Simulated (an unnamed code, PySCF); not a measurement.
Gas-phase reaction R1 → 2 P1, each structure at its B3LYP-D3(BJ)/def2-TZVP stationary point, reached from a drawn start (curvature not checked).
R1, H8O2Si2 (SMILES O.[SiH3]O[SiH3]) (charge 0, multiplicity 1):
```xyz
12

Si     1.480     0.075    -0.667
O     -0.114     0.108    -0.228
Si    -1.618     0.073    -0.906
H      1.612     0.613    -2.042
H      2.232     0.923     0.279
H      1.982    -1.313    -0.627
H     -2.579     0.515     0.125
H     -1.944    -1.301    -1.347
H     -1.659     0.986    -2.070
O      0.248    -0.593     2.619
H      0.406     0.216     3.116
H     -0.049    -0.303     1.746
```
P1: H4OSi (SMILES O[SiH3]), charge 0, multiplicity 1.

P less R. No zero-point or thermal terms. One arrangement of each flexible species, with no search for the lowest. No counterpoise correction.

Frozen-core correlation throughout. CBS: X⁻³ extrapolation of the correlation energy, Hartree–Fock from the larger set.

Programs: unnamed code (Gaussian basis) for Hartree–Fock, density functionals and correlated methods; PySCF for the D3/D4 terms. Each number belongs to the level named beside it.

PBE/def2-TZVPPD gives 7.03 kcal/mol for the reaction energy.

Where do these levels fall relative to PBE: PBE-D3(BJ)/def2-TZVPPD, r2SCAN/def2-TZVPPD, PBE0/def2-TZVPPD, wB97M-V/def2-TZVPPD, B2PLYP/def2-TZVPPD, MP2/CBS(aug-cc-pV(T+d)Z, aug-cc-pV(Q+d)Z), MP2/CBS(aug-cc-pV(T+d)Z, aug-cc-pV(Q+d)Z) + ΔCCSD(T)/aug-cc-pV(T+d)Z.

Reaction energy at each level minus that at PBE: PBE-D3(BJ)/def2-TZVPPD 1.78; r2SCAN/def2-TZVPPD 1.14; PBE0/def2-TZVPPD 0.23; wB97M-V/def2-TZVPPD 1.77; B2PLYP/def2-TZVPPD 0.94; MP2/CBS(aug-cc-pV(T+d)Z, aug-cc-pV(Q+d)Z) 2.42; MP2/CBS(aug-cc-pV(T+d)Z, aug-cc-pV(Q+d)Z) + ΔCCSD(T)/aug-cc-pV(T+d)Z 2.49 kcal/mol. 7 of 7 lie above PBE; the widest gap is to MP2/CBS(aug-cc-pV(T+d)Z, aug-cc-pV(Q+d)Z) + ΔCCSD(T)/aug-cc-pV(T+d)Z.

The unnamed code is a program for electronic structure.
